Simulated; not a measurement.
Results of a calculation; reference values are marked as such.
All-electron atom: Eu V in [Kr] 4d10 4f5 5s2 5p5 6p1 (not the ground configuration).

Level of theory: Dirac Kohn-Sham, OLYP, spin-unpolarised, spherical densities, point nucleus; open shells fill j = l - 1/2 first (a radial shooting solver on a logarithmic mesh with Libxc functionals).

Energy parts (eV):
total: -295288.35
kinetic: 321148.95
electron-nucleus: -721245.07
Hartree: 111478.35
exchange-correlation: -6670.58

Orbitals (lengths in bohr, moments of r in powers of bohr):
orbital,occ.,eigenvalue (eV),<1/r>,<r^2>,small-component weight
1s1/2,2,-48377.03,70.24,0.0006793,5.50e-02
2s1/2,2,-7995.982,16.72,0.01062,1.21e-02
2p1/2,2,-7588.815,16.70,0.007725,1.22e-02
2p3/2,4,-6941.006,14.82,0.008963,1.13e-02
3s1/2,2,-1808.693,6.089,0.07104,3.82e-03
3p1/2,2,-1633.029,6.003,0.06629,3.76e-03
3p3/2,4,-1500.889,5.529,0.07342,3.52e-03
3d3/2,4,-1197.431,5.406,0.05879,3.40e-03
3d5/2,6,-1168.646,5.288,0.06079,3.33e-03
4s1/2,2,-407.3254,2.549,0.3590,1.22e-03
4p1/2,2,-339.3125,2.445,0.3779,1.14e-03
4p3/2,4,-309.8127,2.285,0.4162,1.06e-03
4d3/2,4,-197.7279,2.073,0.4755,9.01e-04
4d5/2,6,-192.3670,2.034,0.4902,8.79e-04
5s1/2,2,-95.0017,1.028,1.893,2.91e-04
5p1/2,2,-74.8480,0.9334,2.258,2.46e-04
5p3/2,3,-69.9352,0.8820,2.480,2.26e-04
4f5/2,5,-60.1357,1.571,0.8069,5.53e-04
4f7/2,0,-59.3808,1.557,0.8217,5.46e-04
6p1/2,1,-28.0983,0.4066,11.26,6.30e-05
6p3/2,0,-27.0512,0.3902,12.13,5.93e-05

The highest occupied level is 6p1/2 at -28.098 eV. The configuration is held as typed, so some empty levels lie below it. The density falls to 0.001 e/bohr^3 at r = 4.15 bohr.

Run time: the run behind this took 0.16 s (wall time) on one thread (processor not recorded).
